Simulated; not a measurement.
Reactions of CH4F2O2Ti (`C[O][Ti]([OH])([F])[F]`).

Program: an electronic-structure code. Geometries: PBE0-D4/def2-TZVP. ΔE: electronic, gas phase. CCSD(T)/CBS adds triple-zeta CCSD(T) − MP2 to the extrapolated MP2 energy (def2 sets, frozen cores). This one scheme is used for every species. DFT in def2-TZVPP. B3LYP here is the variant with VWN-RPA as its local correlation; programs differ in this. Triplets are unrestricted, without spin–orbit coupling. Elements past krypton have def2 core potentials. For I, Se, Sn, Ti outer-core shells are correlated without core-valence functions, which leaves a few kJ/mol of doubt a bond. Scalar relativity is left out up to krypton. One conformer a species, not always the lowest.

| reaction | PBE0-D4 (kJ/mol) | HF/CBS(def2) (kJ/mol) | B3LYP-D4 (kJ/mol) | CCSD(T)/CBS(def2) (kJ/mol) |
| --- | --- | --- | --- | --- |
| `C[O][Ti]([OH])([F])[F]` → `[CH2]` (triplet) + `[OH][Ti]([OH])([F])[F]` | 396 | 260 | 397 | 398 |
| `C[O][Ti]([OH])([F])[F]` + `NBF` → `[NH2][Ti]([OH])([F])[F]` + `COBF` | 55 | 51 | 56 | 51 |
| `C[O][Ti]([OH])([F])[F]` + `FC(I)O[SiH3]` → `C[O][Ti]([OH])([F])[O][SiH3]` + `FC(F)I` | 36 | 22 | 35 | 31 |
| `C[O][Ti]([OH])([F])[F]` + `O[SiH3]` → `C[O][Ti]([OH])([F])[O][SiH3]` + H–F | 23 | 24 | 22 | 12 |
| `C[O][Ti]([OH])([F])[F]` + NH₃ → `[NH2][Ti]([OH])([F])[F]` + CH₃OH | 72 | 73 | 76 | 72 |
| `C[O][Ti]([OH])([F])[F]` + `O[B-]1(O)OC=CC=[O+]1` → `[OH][Ti-]1([F])([F])[O]C=CC=[O+]1` + `COB(O)O` | -56 | -88 | -64 | -69 |
| `C[O][Ti]([OH])([F])[F]` + H₂O → `[OH][Ti]([OH])([F])[F]` + CH₃OH | 18 | 13 | 20 | 23 |
| `C[O][Ti]([OH])([F])[F]` + `C#[C][SnH3]` → `C#[C][Ti]([OH])([F])[F]` + `C[O][SnH3]` | 120 | 121 | 117 | 117 |
| `C[O][Ti]([OH])([F])[F]` + `C[SeH]` → `C[Se][Ti]([OH])([F])[F]` + CH₃OH | 36 | 64 | 43 | 37 |
| `C[O][Ti]([OH])([F])[F]` + `N=CCO` → `COCC=N` + `[OH][Ti]([OH])([F])[F]` | 26 | 20 | 25 | 23 |

Largest T1 diagnostic: 0.024, for `[NH2][Ti]([OH])([F])[F]`.

Wall times of runs on species here (2 to 14 atoms): PBE0-D4/def2-TZVPP single point (24 runs), 0.15 to 8 s each on 2 to 4 threads, plus one NVIDIA H100 GPU for 5 of the runs; PBE0-D4/def2-TZVP vibrational analysis (20 runs), 0.8 s to 2.7 min each on 2 to 4 threads, plus one NVIDIA H100 GPU for 3 of the runs. They ran on various AMD EPYC and Arm Neoverse processors (where recorded). Some hosts and some GPUs were shared, and the program was a development build.
